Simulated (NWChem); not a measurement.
```json
[
 {"": "A", "SMILES": "C[O][Ge][I]", "formula": "CH3GeIO, singlet", "geometry optimised at": "PBE0/def2-SVP"},
 {"": "B", "SMILES": "[F][Ge][O]C", "formula": "CH3FGeO, singlet", "geometry optimised at": "PBE0/def2-SVP"},
 {"": "C", "SMILES": "C[O][GeH]", "formula": "CH4GeO, singlet", "geometry optimised at": "PBE0/def2-SVP"},
 {"": "D", "SMILES": "[Ge]([O]C)[Cl]", "formula": "CH3ClGeO, singlet", "geometry optimised at": "PBE0/def2-SVP"}
]
```

Question: Rank by static isotropic polarisability, lowest first, as NWChem gives it at CAM-B3LYP/def2-SVPD; def2 core potentials past Kr. Flexible species stand in one conformer each, which need not be the lowest.

Answer: B (47.0 bohr³), C (51.3 bohr³), D (62.5 bohr³), A (87.3 bohr³)
